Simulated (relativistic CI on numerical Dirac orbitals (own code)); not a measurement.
## Level scheme of Rf²⁶⁺

Computed by Dirac-Coulomb-Breit CI, separate exchange-only KLI orbitals for each configuration, a model potential for QED, unscaled Slater integrals (own radial code, finite nucleus).

Configuration list (outside the closed core [Kr] 4d10 4f14): 5s2 5p6 5d10, 5s2 5p6 5d9 5f, 5s2 5p6 5d9 6s, 5s2 5p6 5d9 5g, 5s2 5p5 5d10 5f, 5s2 5p6 5d9 6p, 5s2 5p5 5d10 5g, 5s 5p6 5d10 5f, 5s2 5p6 5d9 6d, 5s2 5p5 5d10 6s. Double excitations out of closed p, d and f shells are left out; levels of such configurations are missing from the list, as are those of other unlisted configurations, and high levels can miss mixing partners.

| No. | Configuration | Term | J | E (cm⁻¹) | % | Landé g | Lifetime (s) |
| --- | --- | --- | --- | --- | --- | --- | --- |
| 1 | 5s2 5p6 5d10 | 1S | 0 | 0 | 100 |  |  |
| 2 | 5s2 5p6 5d9 5f | 3P° | 0 | 1289164 | 100 |  |  |
| 3 | 5s2 5p6 5d9 5f | 3P° | 1 | 1305671 | 79 | 1.285 | 3.11e-09 |
| 4 | 5s2 5p6 5d9 5f | 3H° | 5 | 1329573 | 57 | 1.024 |  |
| 5 | 5s2 5p6 5d9 5f | 3D° | 2 | 1331786 | 52 | 1.163 | 1.64e-04 |
| 6 | 5s2 5p6 5d9 5f | 3F° | 3 | 1347953 | 58 | 1.089 | 8.34e-03 |
| 7 | 5s2 5p6 5d9 5f | 3G° | 4 | 1352027 | 48 | 1.028 | 1.59e-02 |
| 8 | 5s2 5p6 5d9 5f | 3H° | 6 | 1357641 | 100 | 1.164 | 3.52e-03 |
| 9 | 5s2 5p6 5d9 5f | 1D° | 2 | 1365686 | 52 | 1.056 | 1.74e-05 |
| 10 | 5s2 5p6 5d9 6s | 3D | 3 | 1371535 | 100 | 1.331 | 1.03e-04 |
| 11 | 5s2 5p6 5d9 6s | 1D | 2 | 1381604 | 55 | 1.071 | 4.73e-08 |
| 12 | 5s2 5p6 5d9 5f | 3F° | 4 | 1386235 | 64 | 1.150 | 1.23e-03 |
| 13 | 5s2 5p6 5d9 5f | 3G° | 5 | 1396837 | 80 | 1.159 | 7.94e-04 |
| 14 | 5s2 5p6 5d9 5f | 1F° | 3 | 1404027 | 43 | 1.107 | 1.98e-04 |
| 15 | 5s2 5p6 5d9 5f | 3D° | 1 | 1434296 | 75 | 0.722 | 4.51e-12 |
| 16 | 5s2 5p6 5d9 5f | 3H° | 4 | 1503910 | 80 | 0.840 | 1.18e-05 |
| 17 | 5s2 5p6 5d9 5f | 1D° | 2 | 1514279 | 46 | 0.950 | 2.23e-06 |
| 18 | 5s2 5p6 5d9 5f | 3D° | 2 | 1538109 | 48 | 1.156 | 1.19e-06 |
| 19 | 5s2 5p6 5d9 5f | 3G° | 3 | 1544800 | 72 | 0.825 | 1.86e-06 |
| 20 | 5s2 5p6 5d9 6s | 3D | 1 | 1552364 | 100 | 0.495 | 9.25e-07 |
| 21 | 5s2 5p6 5d9 5f | 1H° | 5 | 1553861 | 43 | 1.043 | 9.89e-06 |
| 22 | 5s2 5p6 5d9 6s | 3D | 2 | 1559088 | 55 | 1.090 | 3.69e-08 |
| 23 | 5s2 5p6 5d9 5f | 3D° | 3 | 1571102 | 34 | 1.136 | 3.76e-07 |
| 24 | 5s2 5p6 5d9 5f | 3G° | 4 | 1574255 | 47 | 1.071 | 5.42e-06 |
| 25 | 5s2 5p6 5d9 6p | 3P° | 2 | 1699883 | 52 | 1.304 | 5.40e-11 |
| 26 | 5s2 5p6 5d9 6p | 3F° | 3 | 1707064 | 46 | 1.105 | 4.92e-11 |
| 27 | 5s2 5p6 5d9 5f | 1P° | 1 | 1774076 | 89 | 0.976 | 1.43e-13 |
| 28 | 5s2 5p6 5d9 6p | 3F° | 2 | 1883171 | 77 | 0.758 | 4.97e-11 |
| 29 | 5s2 5p6 5d9 6p | 3D° | 1 | 1906416 | 46 | 0.864 | 3.42e-13 |
| 30 | 5s2 5p6 5d9 6p | 3F° | 4 | 2110648 | 100 | 1.248 | 4.50e-12 |
| 31 | 5s2 5p6 5d9 6p | 1D° | 2 | 2116384 | 49 | 1.201 | 4.92e-12 |
| 32 | 5s2 5p6 5d9 6p | 1P° | 1 | 2117044 | 60 | 1.140 | 6.06e-13 |
| 33 | 5s2 5p6 5d9 6p | 3D° | 3 | 2129428 | 72 | 1.238 | 4.35e-12 |
| 34 | 5s2 5p6 5d9 6p | 3P° | 0 | 2277652 | 100 |  | 4.95e-12 |
| 35 | 5s2 5p6 5d9 6p | 3D° | 1 | 2295507 | 46 | 0.996 | 2.96e-12 |
| 36 | 5s2 5p6 5d9 6p | 3F° | 3 | 2296953 | 53 | 1.066 | 4.53e-12 |
| 37 | 5s2 5p6 5d9 6p | 3D° | 2 | 2307187 | 54 | 1.061 | 4.43e-12 |
| 38 | 5s2 5p5 5d10 5f | 3D | 1 | 2596035 | 52 | 0.500 | 9.76e-12 |
| 39 | 5s2 5p6 5d9 6d | 3P | 1 | 2596391 | 45 | 1.617 | 1.38e-12 |
| 40 | 5s2 5p6 5d9 6d | 3G | 4 | 2608596 | 52 | 1.042 | 1.40e-12 |
| 41 | 5s2 5p6 5d9 6d | 3D | 2 | 2613992 | 50 | 1.197 | 1.37e-12 |
| 42 | 5s2 5p6 5d9 6d | 3F | 3 | 2620695 | 48 | 1.088 | 1.38e-12 |
| 43 | 5s2 5p6 5d9 5g | 3D | 2 | 2627151 | 43 | 1.068 | 6.93e-12 |
| 44 | 5s2 5p6 5d9 5g | 3D | 3 | 2666304 | 31 | 1.194 | 4.40e-12 |
| 45 | 5s2 5p6 5d9 6d | 1P | 1 | 2672480 | 56 | 1.134 | 2.44e-12 |
| 46 | 5s2 5p6 5d9 6d | 3G | 5 | 2675825 | 99 | 1.198 | 1.97e-12 |
| 47 | 5s2 5p5 5d10 5f | 3G | 4 | 2686725 | 38 | 1.072 | 1.60e-12 |
| 48 | 5s2 5p6 5d9 6d | 3D | 3 | 2688099 | 60 | 1.188 | 2.22e-12 |
| 49 | 5s2 5p6 5d9 6d | 1D | 2 | 2688445 | 48 | 1.179 | 2.34e-12 |
| 50 | 5s2 5p5 5d10 5f | 1F | 3 | 2691261 | 24 | 0.941 | 2.51e-12 |
| 51 | 5s2 5p6 5d9 6d | 3F | 4 | 2693218 | 81 | 1.201 | 2.32e-12 |
| 52 | 5s2 5p5 5d10 5f | 3G | 5 | 2698443 | 51 | 1.184 | 1.79e-12 |
| 53 | 5s2 5p6 5d9 5g | 3I | 7 | 2717833 | 100 | 1.141 | 9.64e-13 |
| 54 | 5s2 5p6 5d9 6d | 3P | 0 | 2722427 | 85 |  | 1.96e-12 |
| 55 | 5s2 5p6 5d9 5g | 3I | 6 | 2723557 | 55 | 1.013 | 9.07e-13 |
| 56 | 5s2 5p6 5d9 5g | 3F | 4 | 2728126 | 32 | 1.114 | 1.81e-12 |
| 57 | 5s2 5p6 5d9 5g | 1H | 5 | 2747869 | 44 | 0.978 | 8.80e-13 |
| 58 | 5s2 5p6 5d9 5g | 3H | 6 | 2751981 | 81 | 1.134 | 9.31e-13 |
| 59 | 5s2 5p5 5d10 6s | 3P° | 2 | 2761004 | 99 | 1.498 | 6.74e-13 |
| 60 | 5s2 5p6 5d9 5g | 3F | 2 | 2763622 | 50 | 0.818 | 2.60e-12 |
| 61 | 5s2 5p6 5d9 5g | 3G | 4 | 2772481 | 26 | 0.969 | 6.08e-13 |
| 62 | 5s2 5p5 5d10 6s | 1P° | 1 | 2773887 | 66 | 1.166 | 2.75e-13 |
| 63 | 5s2 5p6 5d9 5g | 3G | 3 | 2785917 | 22 | 0.929 | 5.02e-13 |
| 64 | 5s2 5p6 5d9 5g | 3D | 1 | 2787256 | 27 | 0.656 | 5.53e-13 |
| 65 | 5s2 5p5 5d10 5f | 3G | 5 | 2787743 | 46 | 1.158 | 6.03e-13 |
| 66 | 5s2 5p6 5d9 6d | 3G | 3 | 2789483 | 71 | 0.816 | 1.15e-12 |
| 67 | 5s2 5p5 5d10 5f | 3F | 2 | 2790214 | 27 | 0.905 | 4.08e-13 |
| 68 | 5s2 5p6 5d9 6d | 3D | 1 | 2790526 | 26 | 0.677 | 6.13e-13 |
| 69 | 5s2 5p6 5d9 6d | 3F | 2 | 2804893 | 62 | 0.816 | 1.26e-12 |
| 70 | 5s2 5p5 5d10 5f | 3F | 4 | 2809463 | 49 | 1.162 | 4.99e-13 |

Energies count from the lowest computed level; ° marks odd parity; lifetimes are radiative, by E1, M1, E2, M2, E3 decay to levels of this space only; some are left blank where a channel outside the calculation adds to the decay or the decay crosses a small, uncertain gap.

The mean weight of the leading LS term, summed over parents, in these 70 levels is 60 %, and that of the leading jj configuration (from the same eigenvectors) 86 %, so jj coupling describes them better and the LS labels are nominal.

At this charge energies of transitions that change n are usually good to better than 1 %, and those within a shell (Δn = 0) to a few per cent.

LS names give the leading component of a level, which can be under half, so a name can repeat, a term be missing and a line seem to break the LS rules.

Time and hardware: the calculation behind this took 1.6 s of wall time on one thread of Arm Neoverse N1. The host was shared with other jobs.
